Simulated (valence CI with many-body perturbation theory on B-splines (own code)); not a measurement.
## Which ion has this spectrum?

A relativistic CI+MBPT calculation for an atom or ion with 33 electrons gives these levels (Ry):

| J | Parity | E | g |
| --- | --- | --- | --- |
| 3/2 | odd | 0.000 | 1.33 |
| 3/2 | even | 21.366 | 0.78 |
| 5/2 | even | 33.799 | 1.19 |
| 5/2 | odd | 56.572 | 0.84 |
| 7/2 | odd | 60.580 | 1.13 |
| 3/2 | odd | 61.844 | 1.45 |
| 5/2 | odd | 62.498 | 1.18 |
| 1/2 | odd | 63.375 | 0.64 |
| 5/2 | even | 77.088 | 1.45 |
| 1/2 | even | 79.055 | 2.00 |
| 3/2 | even | 79.164 | 1.18 |
| 5/2 | even | 83.022 | 0.96 |
| 3/2 | even | 83.164 | 0.88 |
| 1/2 | even | 83.169 | 0.19 |

The energies are calculated, and their last digits are not significant.

Task: Which is it?
A. Cn79+
B. Ds77+
C. Bh74+
D. Rg78+

Result: B. Ds77+, ground level (4s^2 4p1/2^2 4p3/2) J=3/2.

Timing: the run behind this took 5.4 min of wall time on one thread of Arm Neoverse V1. The host was shared with other jobs, which can slow a run.
